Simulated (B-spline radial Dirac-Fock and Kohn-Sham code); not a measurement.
ΔSCF core binding energies without Breit or QED terms, calculated with an atomic code on a B-spline grid.

A sound run for the Mt⁴⁺ ion, configuration [Rn] 5f14 6d5 (predicted ground configuration): The ground state converged in 10 iterations, with total energy -43922.24484 Ha, virial ratio 1.72252 and highest orbital energy -50.55 eV. ΔSCF binding energies: K (1s) 178725.2 eV, L3 (2p3/2) 25691.9 eV, M5 (3d5/2) 5791.9 eV.

A second run, with one unsound setting: The ground state converged in 10 iterations, with total energy -43921.84172 Ha, virial ratio 1.72252 and highest orbital energy -50.55 eV. ΔSCF binding energies: K (1s) 178725.4 eV, L3 (2p3/2) 25692.2 eV, M5 (3d5/2) 5792.3 eV.

```
iter   energy (Ha)        error
   1   -43912.67212021  7.78e+00
   2   -43921.24697616  4.03e-01
   3   -43921.76896905  1.68e-01
   4   -43921.83210468  7.08e-02
   5   -43921.84095637  1.51e-02
   6   -43921.84171239  1.21e-03
   7   -43921.84172121  3.16e-04
   8   -43921.84172241  8.29e-05
   9   -43921.84172247  2.99e-06
  10   -43921.84172247  2.43e-07
```

Question: Which fault fits the second run best?
A. spline order too low
B. functional not served
C. tolerance below the noise
D. overfilled shell

Answer: A. The input had order = 4: order is too low for an accurate radial basis.
